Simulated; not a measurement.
```yaml
crystal:
  periodic: [false, false, false]
  atoms:
    - {symbol: N, position_ang: [0.248925, 1.410973, 0.740389]}
    - {symbol: Si, position_ang: [-0.849920, 0.190936, 0.249423]}
    - {symbol: C, position_ang: [0.079445, -1.305635, -0.467693]}
    - {symbol: F, position_ang: [0.625046, -2.058977, 0.574792]}
    - {symbol: S, position_ang: [1.320544, -0.795551, -1.645487]}
    - {symbol: H, position_ang: [0.667675, 1.414583, 1.654877]}
    - {symbol: H, position_ang: [0.222503, 2.329452, 0.333115]}
    - {symbol: H, position_ang: [-1.711439, 0.743002, -0.824950]}
    - {symbol: H, position_ang: [-1.660256, -0.315302, 1.388797]}
    - {symbol: H, position_ang: [-0.596961, -1.965228, -1.021607]}
    - {symbol: H, position_ang: [1.719839, 0.294746, -0.961255]}
basis:
  gaussian: {orbitals: x2c-TZVPPall}
total_charge: 1
magnetization: {spin_polarized: true, initial_magnetization: 2}
hamiltonian: {xc: {name: SPW92}}
accuracy: high
output: {forces: true}
```

```sh
$ dft run in.yaml --threads 4 --pin off --events-out ev --progress --plain --max-ram 10444MiB
```

Output, abridged:

```
Error: a molecule whose nuclei and cores have a total charge of 58 cannot have a net charge of 1 together with 2 unpaired electrons
```

Q: Something in this input is off. What?

A: The number of unpaired electrons doesn't fit the electron count. The program refused the input.
